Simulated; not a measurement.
The input:
Input:
```yaml
crystal:
  periodic: [false, false, false]
  atoms:
    - {symbol: O, position_ang: [-0.00000000, -0.00000000, -0.10875415]}
    - {symbol: H, position_ang: [0.00000000, 0.00000000, 0.87003317]}
basis:
  gaussian:
    orbitals: cc-pVQZ
total_charge: -1
magnetization: {spin_polarized: false}
correlation: {method: mp2}
```

### Question
What does this run give for the number of basis functions, total energy, MP2 correlation energy?

### Answer

```json
{
  "number_of_basis_functions": "85",
  "total_energy": "-75.6940 Eh",
  "MP2 correlation energy": "-0.2932 Eh"
}
```

A gas-phase anion may not be bound at this level; its values then depend on the basis.
